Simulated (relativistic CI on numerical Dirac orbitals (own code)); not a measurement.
**Sg73+: q coefficients and field-shift factors**

Computed by Dirac-Coulomb-Breit CI, orbitals from a KLI potential per configuration, derivatives by finite differences, unscaled Slater integrals, QED left out (own radial code, finite nucleus).

Configurations in the expansion (outside the closed core [Ar] 3d10): 4s²4p³, 4s²4p²4d, 4s4p⁴, 4s²4p4d², 4s²4p²4f, 4p⁵, 4s4p³4d, 4s²4p4f². Levels of other configurations are missing.

With x = (α/α₀)² − 1 an excitation energy changes as ω = ω₀ + qx; K = 2q/ω₀ is the relative enhancement. Terms are leading LS components, so labels can repeat. The field-shift factor is F = δν/δ⟨r²⟩ for the transition from the lowest level.

Lowest level 4s²4p³ ²P°3/2.

| Level | ω₀ (cm⁻¹) | q (cm⁻¹) | F (GHz/fm²) |
| --- | --- | --- | --- |
| 4s²4p²4d ²D3/2 | 2241778 | 185800 | 293 |
| 4s²4p²4d ²D5/2 | 3393369 | 1.303e+06 | 456 |
| 4s²4p³ ⁴S°3/2 | 5445557 | 8.911e+06 | -11400 |
| 4s²4p³ ²D°5/2 | 5507987 | 8.705e+06 | -11200 |
| 4s²4p³ ²P°1/2 | 5609129 | 8.905e+06 | -11400 |
| 4s²4p²4f ²F°5/2 | 5776831 | 1.502e+06 | 425 |
| 4s²4p²4f ²F°7/2 | 6132138 | 1.632e+06 | 799 |
| 4s4p⁴ ⁴P5/2 | 7077176 | 9.369e+06 | -60200 |
| 4s4p⁴ ²S1/2 | 7295556 | 9.363e+06 | -58300 |
| 4s4p⁴ ²P3/2 | 7306260 | 9.323e+06 | -55000 |
| 4s²4p²4d ⁴F5/2 | 7674415 | 9.086e+06 | -11200 |
| 4s²4p²4d ⁴D1/2 | 7688590 | 9.097e+06 | -11300 |
| 4s²4p²4d ⁴F3/2 | 7691306 | 9.098e+06 | -12100 |

At this charge energies of transitions that change n are usually good to better than 1 %, and those within a shell (Δn = 0) to a few per cent.

(1) Which transition from the lowest level has the largest |K|?

## Answers

(1) 4s²4p³ ⁴S°3/2 at 5445557 cm⁻¹, K = 3.27.
